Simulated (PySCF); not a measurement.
Working out the ionisation energy of Os

Os [Xe] 4f14 5d6 6s2 (5D) → Os⁺ [Xe] 4f14 5d6 6s1 (6D). Calculation: PySCF 2.14, in x2c-TZVPPall (11s7p7d3f1g, 97 functions); the spin-free X2C one-electron Hamiltonian (Gaussian nucleus). Frozen: [Xe] 4f14. Energies in hartree (1 hartree = 27.21139 eV):

```tsv
part	Os (lower)	Os⁺ (upper)
UHF	-17250.017804	-17249.777073
CCSD correlation	-0.179433	-0.124663
(T)	-0.007907	-0.003502
```

**Question.** What does Hartree-Fock give?

**Answer.** (-17249.777073) − (-17250.017804) = 0.240731 hartree = 6.551 eV.

**Question.** What do CCSD and CCSD(T) give?

**Answer.** The CCSD correlation energies differ by 0.054770 hartree = 1.490 eV and the triples by 0.004405 hartree = 0.120 eV, so CCSD gives 8.041 eV and CCSD(T) 8.161 eV.

Measured between the centres of the two terms (NIST): 8.473 eV, so CCSD(T) (valence) is off by -0.312 eV.

What remains against the reference includes basis incompleteness, the frozen core and higher excitations.
